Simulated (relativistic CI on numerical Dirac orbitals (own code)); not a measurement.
## Sensitivity of the levels of Cm LXXXI to α and to the nuclear radius

These numbers are calculated, not measured: Dirac-Coulomb-Breit CI, orbitals from a KLI potential per configuration, derivatives by finite differences, unscaled Slater integrals, QED left out (own radial code, finite nucleus).

Configuration list (outside the closed core [Ne]): 3s²3p⁴, 3s²3p³3d, 3s3p⁵, 3s²3p²3d², 3p⁶, 3s3p⁴3d, 3p⁴3d², 3s3p³3d². Levels of other configurations are missing.

With x = (α/α₀)² − 1 an excitation energy changes as ω = ω₀ + qx; K = 2q/ω₀ is the relative enhancement. Terms are leading LS components, so labels can repeat. The field-shift factor is F = δν/δ⟨r²⟩ for the transition from the lowest level.

Lowest level 3s²3p⁴ ³P2.

```
        Level  ω₀ (cm⁻¹)   q (cm⁻¹)      K  F (GHz/fm²)
   3s²3p⁴ ¹S0     227189      21900  0.193         16.9
3s²3p³3d ³D°2    2693709     259800  0.193          164
3s²3p³3d ³F°3    2796556     255800  0.183          175
3s²3p³3d ³P°0    2799140     283100  0.202          160
3s²3p³3d ³D°1    2799652     273400  0.195          136
3s²3p³3d ³F°4    4880260  2.483e+06   1.02          378
3s²3p³3d ³D°2    4985440  2.522e+06   1.01          290
3s²3p³3d ³D°3    5184868  2.519e+06  0.972          347
3s²3p³3d ³D°1    5320293   2.54e+06  0.955          350
3s²3p²3d² ³F2    5486466     543100  0.198          296
3s²3p²3d² ³P0    5787319     582800  0.201          301
3s²3p²3d² ³F3    7741758  2.794e+06  0.722          468
3s²3p²3d² ³P2    7867946  2.796e+06  0.711          471
3s²3p²3d² ¹G4    7911860   2.77e+06    0.7          478
3s²3p²3d² ³P1    7936620  2.821e+06  0.711          469
3s²3p²3d² ³F4   10093752  5.038e+06  0.998          641
3s²3p²3d² ³P2   10210290   5.06e+06  0.991          646
   3s²3p⁴ ³P1   10272400  1.503e+07   2.93        -9180
   3s²3p⁴ ¹D2   10370689  1.501e+07    2.9        -9210
3s²3p²3d² ³P0   10506346  5.076e+06  0.966          637
   3s3p⁵ ³P°2   12636979   1.58e+07    2.5       -58000
3s²3p³3d ⁵D°1   12756723  1.542e+07   2.42       -23600
3s²3p³3d ³F°2   12843106  1.527e+07   2.38       -10500
```

At this charge energies of transitions that change n are usually good to better than 1 %, and those within a shell (Δn = 0) to a few per cent.
